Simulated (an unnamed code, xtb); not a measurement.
One start relaxed at several levels (xtb for GFN2-xTB, else the unnamed code in def2-TZVP; the unnamed code runs restricted): C2H8Cl2Si2 (intended: SMILES C[SiH2][Si@H](Cl)CCl), every atom displaced at random, sigma 0.10 A.

```xyz
14

C     -0.3429    -1.7548     1.7000
Si     0.7676    -0.6730     0.7691
Si    -0.5631     0.4448    -0.7124
Cl    -1.8076    -0.7004    -1.6729
C      0.1922     1.7651    -1.6152
Cl     1.1560     3.1341    -0.6459
H     -0.9717    -1.1060     2.4381
H     -0.9771    -2.3430     0.9229
H      0.4451    -2.1661     2.3430
H      1.3982     0.0160     1.5460
H      1.6523    -1.4057    -0.3133
H     -1.5529     1.3363     0.1692
H     -0.4168     2.2817    -2.4878
H      1.0207     1.1709    -2.4408
```
Charge 0, spin multiplicity 1.

Bonds are judged by distance (1.2 times the sum of covalent radii, 1.32 for bridging hydrogen, 1.5 where pieces are held stiffly; atoms across a flat four-ring of two O, N, S or halogen bridges, and doubly bridged s-block atoms, are not joined).

```csv
level,first stationary point,lowering from it (kcal/mol),final structure,point group,Cl–Si bonds (Å),C–Cl bonds (Å),C–Si bonds (Å),lowest mode (cm⁻¹),"rough cost (core-s, shared machine)"
GFN2-xTB,very flat minimum (lowest mode 7 cm⁻¹; its symmetry is not resolved),0.0,same bonds,C1,2.038,1.785,1.900 to 1.920,7,-
PBE,minimum,0.0,same bonds,C1,2.095,1.807,1.886 to 1.895,30,900
PBE0,minimum,0.0,same bonds,C1,[?],[?],[?],32,2000
```

Problem. Estimate the withheld PBE0 entries.

Solution. 
- PBE0, Cl–Si bonds (Å): 2.078
- PBE0, C–Cl bonds (Å): 1.788
- PBE0, C–Si bonds (Å): 1.875 to 1.883
